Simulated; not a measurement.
The numbers below are computed, except where a source is named.
Species: neutral roentgenium. Configuration: [Rn] 5f14 6d7 7s1 7p3 (a chosen configuration; the ground configuration is not known). Level of theory: scalar-relativistic Kohn-Sham, r2SCAN, spin-unpolarised, spherical densities, finite nucleus; meta-GGA in the generalised Kohn-Sham scheme; Fermi nuclear charge, rms radius 6.05 fm (estimated from 0.836 A^(1/3) + 0.57 fm) (a radial shooting solver on a logarithmic mesh with Libxc functionals).

Normalised radial functions P(r) = r R(r), r in bohr:

r	5f	6d
0.001635	0.0000	0.0001
0.002269	0.0000	0.0002
0.003125	0.0000	0.0005
0.004304	0.0000	0.0012
0.005975	0.0001	0.0027
0.008228	0.0003	0.0060
0.01133	0.0009	0.0129
0.01573	0.0027	0.0273
0.02166	0.0079	0.0538
0.03007	0.0226	0.0992
0.04141	0.0590	0.1597
0.05703	0.1402	0.2136
0.07917	0.2987	0.2037
0.109	0.5247	0.0660
0.1501	0.7223	-0.1707
0.2084	0.6632	-0.2988
0.287	0.1506	-0.0799
0.3953	-0.6639	0.3294
0.5487	-1.2554	0.3968
0.7556	-1.2075	-0.0928
1.041	-0.7551	-0.6818
1.445	-0.3104	-0.8839
1.989	-0.0845	-0.6761
2.74	-0.0138	-0.3536
3.803	-0.0011	-0.1244
5.237	0.0000	-0.0291
7.212	0.0000	-0.0037
10.01	0.0000	-0.0002

5f: eigenvalue -76.852 eV, 1 radial node at r = 0.306 bohr, <r> = 0.728 bohr, 90 % of the charge inside 1.10 bohr. 6d: eigenvalue -16.093 eV, 3 radial nodes at r = 0.120, 0.306, 0.721 bohr, <r> = 1.68 bohr, 90 % of the charge inside 2.51 bohr.

Run time: the run behind this took 0.16 s of wall time on one thread (processor not recorded).
